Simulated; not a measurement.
`FC1O[SiH2]1` and `FC1[SiH2][Se]1` differ in one element.

PBE0-D4/def2-TZVP geometries, multiplicity 1.

Scalar relativity is left out up to krypton.

```
                                                                                  property  `FC1O[SiH2]1`
                                                        HOMO energy (PBE0/def2-TZVPP) / eV          -7.65
                                                   HOMO–LUMO gap (ωB97M-V/def2-TZVPP) / eV          10.77
                                                         LUMO energy (PBE/def2-TZVPP) / eV          -1.73
                                                         HOMO energy (PBE/def2-TZVPP) / eV          -6.33
                                                       HOMO–LUMO gap (PBE/def2-TZVPP) / eV           4.60
ideal-gas entropy at 298 K and 1 bar (rigid rotor, harmonic PBE0-D4/def2-TZVP) / J/(mol·K)            284
```

Task: What does the change do to each property? (Best estimate.)

Result: Computed: 
```csv
property,`FC1[SiH2][Se]1`,shift
HOMO energy (PBE0/def2-TZVPP) / eV,-7.10,0.55
HOMO–LUMO gap (ωB97M-V/def2-TZVPP) / eV,10.15,-0.62
LUMO energy (PBE/def2-TZVPP) / eV,-1.66,0.07
HOMO energy (PBE/def2-TZVPP) / eV,-5.97,0.36
HOMO–LUMO gap (PBE/def2-TZVPP) / eV,4.31,-0.29
"ideal-gas entropy at 298 K and 1 bar (rigid rotor, harmonic PBE0-D4/def2-TZVP) / J/(mol·K)",310,26
```

With PBE0 the HOMO rises by 0.55 eV and the LUMO rises by 0.05 eV, so the gap narrows by about 0.50 eV. PBE moves the HOMO by 0.36 eV and ωB97M-V by 0.68 eV.

Spin–orbit coupling is left out; it splits and shifts lone-pair levels of the heavy atoms by tenths of an eV.

Positive LUMOs are unbound, so they and the gaps depend on the basis.

Wall-clock times of runs on species here (7 atoms): PBE0-D4/def2-TZVPP single point (2 runs), 2.2 to 3.2 s each; B97M-V/def2-TZVPP single point (2 runs), 8 to 8.5 s each; wB97M-V/def2-TZVPP single point (2 runs), 9 to 11 s each; PBE0-D4/def2-TZVP relaxation (2 runs), 21 to 25 s each; PBE0-D4/def2-TZVP vibrational analysis (2 runs), 78 s to 1.7 min each. They ran on 2 threads of AMD EPYC 7B13 or Arm Neoverse V1. The hosts were shared with other jobs. The program was a development build.
